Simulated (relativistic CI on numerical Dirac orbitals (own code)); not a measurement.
Cm¹⁵⁺: sensitivity of the levels to the model

Base calculation: Dirac-Coulomb-Breit CI, KLI orbitals optimised for each configuration, model QED, unscaled Slater integrals.

CI space (outside the closed core [Xe] 4f14): 5d10 5f 6s2, 5d10 6s2 6p, 5d10 5f 6s 6p, 5d10 5f3, 5d10 5f2 6s, 5d10 6s 6p2, 5d10 5f 6s 6d, 5d10 5f2 6p, 5d10 6s2 6d, 5d10 6s2 5g, 5d9 5f2 6s2, 5d10 5f 6s 6f, 5d10 6s2 7s, 5d10 5f 6p2, 5d10 6p3, 5d10 6p2 6d, 5d10 5g 6p2, 5d10 6s 6p 6d, 5d10 6p 6d2, 5d10 5f 6d2, 5d10 6d3, 5d10 5g 6d2. Double excitations out of closed p, d and f shells are left out; levels of such configurations are missing from the list, as are those of other unlisted configurations, and high levels can miss mixing partners. Some configurations lack a partner that the ground configuration has and come out too high, among them 5d9 5f2 6s2, 5d10 6s2 7s.

Variants: (1) valence Slater integrals scaled by 0.9; (2) QED terms removed. Shifts of the energy above 5d10 6s2 6p 2P°_1/2, in cm⁻¹, for the lowest level and the first level of each name with at least 55 % of one term (blank where a level changes its place among those of its configuration and J or its character, or is not in the variant):

```tsv
Level	Base	Δ(1)	Δ(2)
5d10 6s2 6p 2P°_1/2	0	0	0
5d10 5f 6s2 2F°_5/2	42869	+9	+597
5d10 5f 6s2 2F°_7/2	58434	-3	+534
5d10 6s2 6p 2P°_3/2	180165	+443	-15
5d10 6s 6p2 4P_1/2	217638	+833	+1848
5d10 5f 6s 6p 4G_5/2	227021	+1822	+2393
5d10 5f 6s 6p 4F_3/2	246269	+652	+2408
5d10 5f2 6s 4H_7/2	276598	+426	+2877
5d10 5f2 6s 4H_9/2	281521	+333	+2903
5d10 5f2 6s 4F_3/2	287278	-434	+2895
5d10 5f2 6s 4F_5/2	290714	-446	+2889
5d10 5f2 6s 4H_11/2	291066	+590	+2864
5d10 5f2 6s 4F_7/2	296736	-100	+2860
5d10 5f2 6s 4H_13/2	300639	+527	+2827
```

At this charge transitions that keep the count of f electrons are usually good to a few per cent. Levels and lines within the n = 5 or 6 shells can be off by up to 10 % or somewhat more, and those that change n by about 2 %, since core polarisation is missing. Levels that differ in their count of f electrons can be misplaced by several ten thousand cm⁻¹, since the correlation energy of f electrons is missing or only estimated; rates across such gaps can be off by orders of magnitude. The computed lowest level isn't the tabulated ground level, which NIST ASD gives as 5f 2F°5/2; for such ions that label comes from theory and may be the wrong one.

Ionisation energy from one configuration of each of the two ions, the ground ones as tabulated or assumed: base 262.48 eV; QED terms removed 262.424 eV. The NIST ASD value (theoretical) is 272 ± 14 eV.

LS names give the leading component of a level, which can be under half, so a name can repeat, a term be missing and a line seem to break the LS rules.

Run times: 3 timed runs behind this took 3.2 to 3.6 s of wall time each, on one thread of Arm Neoverse N1. The hosts were shared, so the times are rough.
